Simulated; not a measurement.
```yaml
crystal:
  periodic: [false, false, false]
  atoms:
    - {symbol: N, position_ang: [-1.042355, 0.669579, -0.481511]}
    - {symbol: P, position_ang: [-0.525020, -0.027394, 0.971467]}
    - {symbol: Te, position_ang: [1.106685, -1.862475, 0.487174]}
    - {symbol: H, position_ang: [-1.859062, 0.231990, -0.881154]}
    - {symbol: H, position_ang: [-0.366523, 0.895398, -1.196481]}
    - {symbol: H, position_ang: [0.485224, 0.918664, 1.265866]}
    - {symbol: H, position_ang: [2.262251, -0.893962, -0.210860]}
basis:
  gaussian: {orbitals: def2-SVP, fitting: {mean_field: cc-pVTZ-jkfit}}
hamiltonian: {xc: {name: B2GP-PLYP}, pseudopotentials: {relativity: none}}
accuracy: high
```

```sh
$ dft run in.yaml --threads 2 --pin off --events-out ev --progress --plain --max-ram 4352MiB
```

**Question.** How does the program answer? (Estimate.)

**Answer.** Computed: The program refused the input.
```
Functional definition: B2GP-PLYP
Error: <dir> the basis set cc-pVTZ-JKFIT has no functions for Te
```
